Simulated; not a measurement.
Excited configurations of Pa LVI: one electron is placed in a higher orbital outside [Ar] 3d10 4s2 4p5. The ground configuration is [Kr]. All-electron calculation, scalar-relativistic Kohn-Sham, PBE, spin-polarised, spherical densities, finite nucleus; open shells are filled with parallel spins first (spin-orbit coupling, left out, can overturn this in heavy ions); Fermi nuclear charge, rms radius 5.6995 fm. Program: a radial shooting solver on a logarithmic mesh with Libxc functionals. Excitation = E - E(ground); binding = E(ion) - E, where the ion is the core of charge +56; n* = 56/sqrt(2 binding) in atomic units. These energies are relativistic, and a one-electron ion of charge +56 with no core already has n* below n in this formula (scalar-relativistic equation, point nucleus: 4d 3.982, 4f 3.992, 5s 4.925, 5p 4.957, 5d 4.979, 5f 4.989, 6p 5.955, 6d 5.977, 6f 5.987, 7p 6.953, 7d 6.975, 7f 6.985). The quantum defect is therefore taken as that value minus n*, so that it holds no relativistic shift of the bare ion.

\begin{tabular}{lrrrr}
outer orbital & excitation (eV) & binding (eV) & quantum defect & eigenvalue (eV) \\ \hline
4d & 325.85 & 3242.6 & 0.355 & -3207.6 \\
4f & 612.78 & 2955.6 & 0.192 & -2915.4 \\
5s & 1266.9 & 2301.6 & 0.620 & -2281.2 \\
5p & 1435.3 & 2133.1 & 0.484 & -2113.8 \\
5d & 1592.5 & 1975.9 & 0.332 & -1956.5 \\
5f & 1722.9 & 1845.5 & 0.180 & -1824.5 \\
6p & 2144.1 & 1424.4 & 0.481 & -1413.4 \\
6d & 2230.6 & 1337.9 & 0.330 & -1326.8 \\
6f & 2301.2 & 1267.3 & 0.184 & -1255.8 \\
7p & 2549.8 & 1018.6 & 0.481 & -1011.3 \\
7d & 2602.4 & 965.99 & 0.329 & -958.72 \\
7f & 2645.1 & 923.34 & 0.187 & -915.66 \\
\end{tabular}

The Delta-SCF ionisation energy is 3568.4 eV (NIST Atomic Spectra Database: 3488 eV, theoretical). Self-interaction in the functional shifts the binding energies and quantum defects, so they are the method's values and not measured ones. Open shells are spherical and high-spin; term and fine-structure splittings are not resolved. Spin-orbit splitting is averaged out at the scalar-relativistic level.

Time and hardware: 14 timed runs behind this took 0.12 to 0.14 s of wall time each (median 0.14 s), on one thread (processor not recorded).
